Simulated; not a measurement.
Reaction (redistribution): `C[CH]([SiH3])[InH2]` + `C[O][Mg][O]C` → `C[O][Mg][O][SiH3]` + `C[CH](C)[InH2]`

Computed with an electronic-structure code on PBE0-D4/def2-TZVP structures; ΔE is electronic, products minus reactants. CCSD(T)/CBS adds triple-zeta CCSD(T) − MP2 to the extrapolated MP2 energy (def2 sets, frozen cores). Functionals use def2-TZVPP. def2 core potentials past Kr. For In, Mg outer-core shells are correlated without core-valence functions, which leaves a few kJ/mol of doubt a bond. Each species was taken in one conformer, which may not be the lowest.

```tsv
level	ΔE (kJ/mol)
B2PLYP	-168.9
HF/def2-TZVPP	-177.3
```

Question: What does CCSD(T)/CBS give? (An estimate is asked.)

Answer: Computed: -170.5 kJ/mol. The listed levels differ from it by 1.6, -6.8 kJ/mol.

Largest T1 diagnostic among the species: 0.013.

From BLYP to BHLYP (50 % exact exchange), in def2-TZVPP and without D4, ΔE moves by −10.7 kJ/mol. Leaving LDA and LC-ωPBE aside and taking each functional with its dispersion term where it has one, the values, not all of them listed here, spread over 18.2 kJ/mol, from B2PLYP to PBE-D4.

CCSD(T)/CBS has its own doubt, a few kJ/mol and more with outer-core shells, so smaller differences from it don't rank the levels.

Wall times of runs on species here (11 to 13 atoms): PBE-D4/def2-TZVPP single point (4 runs), 1.8 to 6 s each on 2 to 4 threads; CCSD(T)/def2-TZVPP single point (4 runs), 34 s to 5.2 min each on 2 to 4 threads, plus one NVIDIA H100 GPU for one of the runs. They ran on Arm Neoverse V1 or Arm Neoverse V2 (where recorded). Some hosts and some GPUs were shared with other jobs. The program was a development build.
